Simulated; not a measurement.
Input (MP2/def2-TZVP):

Input:
```yaml
crystal:
  periodic: [false, false, false]
  atoms:
    - {symbol: N, position_ang: [-0.00000000, -0.00000000, -0.79798120]}
    - {symbol: N, position_ang: [0.00000000, 0.00000000, 0.79798120]}
basis:
  gaussian:
    orbitals: def2-TZVP
magnetization: {spin_polarized: true, initial_magnetization: 4}
correlation: {method: mp2, electrons: outside_noble_gas}
relax: {f_tol: 0.003, max_steps: 100}
```

Output:

```
Functional definition: HF
these checks for a lower state are left out or cut short: cluster_reference
integrals: 0.01 GiB planned
427 factors; integrals over basis functions are off by at most 3.8e-4 eV
mean field: 0.09 GiB planned
mean field evaluation 1: about -2958.4740 eV, gradient 1.2e1 eV
mean field evaluation 2: about -2958.4759 eV, gradient 1.2e1 eV
mean field evaluation 4: about -2959.2895 eV, gradient 1.2e0 eV
mean field evaluation 8: about -2959.3079 eV, gradient 1.7e-4 eV
mean field -2959.30786726 eV, -108.7525582311 hartree, gradient 2.2e-6 eV, S^2 6.035925; 0 other end points of the search recorded, 0 dependent functions left out
2 core orbitals not correlated
reference -2959.30786726 eV, -108.7525582311 hartree; 7, 3 occupied and 53, 57 virtual orbitals, 427 factors
densities: 0.09 GiB planned
second order -6.59197362 eV of doubles, -0.00000000 eV of singles
the calculation of the forces begins
relax step   1: F+E_penalty+E_count = -2965.89984088 eV  Δ(F+E_penalty+E_count) = +0.000e0 eV  max|allowed force component| = 6.013e-1 eV/Å  Δτ_max = 0.0000 Å  (36 SCF iters, accepted)
these checks for a lower state are left out or cut short: starts, cluster_reference, orbital_swaps, neighbouring_geometries, increment
integrals: 0.01 GiB planned
427 factors; integrals over basis functions are off by at most 3.9e-4 eV
mean field: 0.09 GiB planned
mean field evaluation 16: about -2959.3334 eV, gradient 2.1e-3 eV
mean field -2959.33608466 eV, -108.7535952012 hartree, gradient 2.3e-6 eV, S^2 6.035990; 0 other end points of the search recorded, 0 dependent functions left out
2 core orbitals not correlated
reference -2959.33608466 eV, -108.7535952012 hartree; 7, 3 occupied and 53, 57 virtual orbitals, 427 factors
densities: 0.09 GiB planned
second order -6.57137880 eV of doubles, -0.00000000 eV of singles
the calculation of the forces begins
relax step   2: F+E_penalty+E_count = -2965.90746346 eV  Δ(F+E_penalty+E_count) = -7.623e-3 eV  max|allowed force component| = 2.661e-1 eV/Å  Δτ_max = 0.0087 Å  (31 SCF iters, accepted)
these checks for a lower state are left out or cut short: starts, cluster_reference, orbital_swaps, neighbouring_geometries, increment
integrals: 0.01 GiB planned
427 factors; integrals over basis functions are off by at most 4.0e-4 eV
mean field: 0.09 GiB planned
mean field evaluation 32: about -2959.3535 eV, gradient 2.5e-6 eV
mean field -2959.35351500 eV, -108.7542357543 hartree, gradient 2.5e-6 eV, S^2 6.036024; 0 other end points of the search recorded, 0 dependent functions left out
2 core orbitals not correlated
reference -2959.35351500 eV, -108.7542357543 hartree; 7, 3 occupied and 53, 57 virtual orbitals, 427 factors
densities: 0.09 GiB planned
second order -6.55566270 eV of doubles, -0.00000000 eV of singles
the calculation of the forces begins
relax step   3: F+E_penalty+E_count = -2965.90917770 eV  Δ(F+E_penalty+E_count) = -1.714e-3 eV  max|allowed force component| = 1.506e-2 eV/Å  Δτ_max = 0.0067 Å  (31 SCF iters, accepted)
these checks for a lower state are left out or cut short: starts, cluster_reference, orbital_swaps, neighbouring_geometries, increment
integrals: 0.01 GiB planned
427 factors; integrals over basis functions are off by at most 3.9e-4 eV
mean field: 0.09 GiB planned
mean field -2959.35177871 eV, -108.7541719469 hartree, gradient 7.1e-7 eV, S^2 6.036021; 0 other end points of the search recorded, 0 dependent functions left out
2 core orbitals not correlated
reference -2959.35177871 eV, -108.7541719469 hartree; 7, 3 occupied and 53, 57 virtual orbitals, 427 factors
densities: 0.09 GiB planned
second order -6.55739740 eV of doubles, -0.00000000 eV of singles
the calculation of the forces begins
relax step   4: F+E_penalty+E_count = -2965.90917611 eV  Δ(F+E_penalty+E_count) = +1.589e-6 eV  max|allowed force component| = 1.712e-2 eV/Å  Δτ_max = 0.0007 Å  (26 SCF iters, rejected (line search))
these checks for a lower state are left out or cut short: starts, cluster_reference, orbital_swaps, neighbouring_geometries, increment
integrals: 0.01 GiB planned
427 factors; integrals over basis functions are off by at most 4.0e-4 eV
mean field: 0.09 GiB planned
mean field -2959.35271137 eV, -108.7542062214 hartree, gradient 6.0e-6 eV, S^2 6.036023; 0 other end points of the search recorded, 0 dependent functions left out
2 core orbitals not correlated
reference -2959.35271137 eV, -108.7542062214 hartree; 7, 3 occupied and 53, 57 virtual orbitals, 427 factors
densities: 0.09 GiB planned
second order -6.55647153 eV of doubles, -0.00000000 eV of singles
the calculation of the forces begins
relax step   5: F+E_penalty+E_count = -2965.90918290 eV  Δ(F+E_penalty+E_count) = -5.204e-6 eV  max|allowed force component| = 1.939e-5 eV/Å  Δτ_max = 0.0003 Å  (23 SCF iters, accepted)
these checks for a lower state are left out or cut short: cluster_reference
integrals: 0.01 GiB planned
427 factors; integrals over basis functions are off by at most 4.0e-4 eV
mean field: 0.09 GiB planned
mean field evaluation 64: about -2959.3527 eV, gradient 6.0e-6 eV
mean field -2959.35271137 eV, -108.7542062214 hartree, gradient 6.0e-6 eV, S^2 6.036023; 1 other end points of the search recorded, 0 dependent functions left out
2 core orbitals not correlated
reference -2959.35271137 eV, -108.7542062214 hartree; 7, 3 occupied and 53, 57 virtual orbitals, 427 factors
densities: 0.09 GiB planned
second order -6.55647153 eV of doubles, -0.00000000 eV of singles
the calculation of the forces begins
Total energy: -2965.90918290 eV, -108.9951521061 hartree
Atom 0 at     0.000000     0.000000    -0.782857 Å, force     0.000000    -0.000000    -0.000019 eV/Å
Atom 1 at    -0.000000    -0.000000     0.782857 Å, force    -0.000000     0.000000     0.000019 eV/Å
Dipole moment:    -0.000000    -0.000000     0.000000 e Å
Checks for a lower state left out: cluster_reference
```

The spin state was set by rule to the quintet (four unpaired electrons), a high-lying excited state of N2, whose ground state is the closed-shell singlet. The energy and bond length are the quintet's; other spins were not relaxed in this run.
